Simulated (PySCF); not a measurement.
BCl3 (SMILES ClB(Cl)Cl), singlet, geometry from GFN2-xTB.

The PySCF input:
```python
from pyscf import gto, scf, dft

mol = gto.Mole()
mol.atom = '''
    B    -0.000129    0.000175   -0.010652
    Cl    0.026664    1.722908    0.028970
    Cl    1.478870   -0.884263   -0.031397
    Cl   -1.505497   -0.838697    0.005559
'''
mol.basis = 'aug-pcseg-1'
mol.charge = 0
mol.spin = 0
mol.verbose = 4
mol.build()

mf = dft.RKS(mol)
mf.xc = 'r2scan'
mf = mf.density_fit(auxbasis='def2-universal-jkfit')
mf.kernel()
```

Task: What does this run give for the HOMO energy, dipole moment, total energy, HOMO-LUMO gap, nuclear repulsion energy, Mulliken (on the basis functions themselves) charges in atom order?

Result: 
```json
{
  "HOMO energy": "-8.05 eV",
  "dipole_moment": "0.01 D",
  "total_energy": "-1405.4055 Eh",
  "HOMO-LUMO gap": "5.74 eV",
  "nuclear_repulsion_energy": "232.0026 Eh",
  "Mulliken (on the basis functions themselves) charges in atom order": "B1 1.48, Cl2 -0.49, Cl3 -0.49, Cl4 -0.49"
}
```
